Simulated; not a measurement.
Kinetic energies: the exact non-interacting value of the Kohn-Sham orbitals and orbital-free approximations, as 100 (|E| - |E exact|)/|E exact|, negative where the magnitude is too small. Species: Ra [Rn] 7s2; No2+ [Rn] 5f14; Fe15+ [Ne] 3s1; Sb50+ 1s1; La3+ [Xe]. All-electron calculation, non-relativistic Kohn-Sham, exchange-only PBE, spin-polarised, spherical densities, point nucleus. Program: a radial shooting solver on a logarithmic mesh with Libxc functionals. Every spin shell is full or empty, so the densities are truly spherical. Functionals are evaluated on that one density, not self-consistently.

| functional | Ra | No2+ | Fe15+ | Sb50+ | La3+ |
|---|---|---|---|---|---|
| exact (hartree) | 23092.7 | 32787.4 | 1157.18 | 1300.17 | 8219.01 |
| Thomas-Fermi | -4.46 | -4.26 | -6.68 | -8.22 | -5.14 |
| von Weizsacker | -65.72 | -67.39 | -42.22 | 0.00 | -60.16 |
| TF + vW/9 | -0.65 | -0.63 | -0.26 | +2.89 | -0.71 |
| TF + vW/5 | +2.39 | +2.27 | +4.88 | +11.78 | +2.83 |
| LC94 | +0.04 | +0.04 | +0.41 | +2.37 | +0.03 |
| APBEK | +0.06 | +0.06 | +0.51 | +2.21 | +0.07 |
| revAPBEK | +0.19 | +0.18 | +0.84 | +3.10 | +0.24 |
| Perdew 92 | -0.64 | -0.63 | -0.25 | +2.91 | -0.70 |
| Thakkar | -0.79 | -0.84 | +0.12 | +2.56 | -0.66 |
| Pearson | -0.79 | -0.76 | -1.19 | -2.21 | -0.92 |
| LKT | +15.36 | +14.53 | +29.25 | +62.79 | +18.22 |
| PG1 | +11.96 | +11.30 | +23.76 | +55.49 | +14.27 |
| DePristo-Kress | -0.19 | -0.19 | +0.38 | +3.09 | -0.15 |
| Ernzerhof | -0.45 | -0.45 | +0.43 | +6.86 | -0.45 |

Cost: 5 timed runs behind this needed 0.03 to 0.25 s of wall time each (median 0.17 s), on one thread (processor not recorded).
